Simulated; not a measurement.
Values are calculated unless marked as measured or tabulated.
Species: Dy IV. Configuration: [Xe] 4f9 (the NIST ground configuration). Code: a radial shooting solver on a logarithmic mesh with Libxc functionals. Model: scalar-relativistic Kohn-Sham, MS2 meta-GGA, spin-polarised, spherical densities, finite nucleus; open shells are filled with parallel spins first (spin-orbit coupling, left out, can overturn this in heavy ions); meta-GGA in the generalised Kohn-Sham scheme; Fermi nuclear charge, rms radius 5.2218 fm.

Local quantities along the radius. ELF = 1/(1 + alpha^2) is the electron localisation function; alpha = (tau - tau_W)/tau_unif compares the Pauli kinetic energy density with that of the uniform gas (summed over spins); s = |grad rho|/(2 (3 pi^2)^(1/3) rho^(4/3)) is the reduced gradient. tau is taken from the large components.

r (bohr),ELF,alpha,s
0.002005,0.999,0.02743,0.6362
0.002653,0.999,0.03091,0.5916
0.00351,0.999,0.03658,0.5653
0.004644,0.998,0.04600,0.5560
0.006096,0.996,0.06181,0.5630
0.008066,0.992,0.09196,0.5873
0.01067,0.977,0.1534,0.6297
0.01401,0.925,0.2843,0.6838
0.01853,0.743,0.5887,0.7246
0.02452,0.435,1.139,0.6658
0.03219,0.329,1.429,0.4547
0.04259,0.499,1.002,0.2877
0.05635,0.717,0.6288,0.3199
0.07456,0.707,0.6445,0.4432
0.09787,0.442,1.123,0.4811
0.1295,0.370,1.305,0.2700
0.1713,0.661,0.7157,0.2479
0.2249,0.717,0.6278,0.4581
0.2976,0.312,1.484,0.5694
0.3937,0.382,1.271,0.1716
0.5168,0.719,0.6259,0.2855
0.6838,0.599,0.8176,0.5373
0.9047,0.333,1.415,0.5963
1.197,0.477,1.047,0.5182
1.571,0.648,0.7366,0.7820
2.079,0.470,1.063,1.509
2.751,0.099,3.023,3.432
3.611,0.004,16.41,9.665
4.777,0.000,217.5,38.03

On this mesh the ELF has minima near r = 0.032, 0.11, 0.34, 0.90 bohr, which separate the shells, and maxima near 0.065 (0.75), 0.20 (0.74), 0.52 (0.72), 1.6 (0.65).

Timing: the run behind this took 0.28 s of wall time on one thread of Arm Neoverse N1. The host was shared with other jobs.
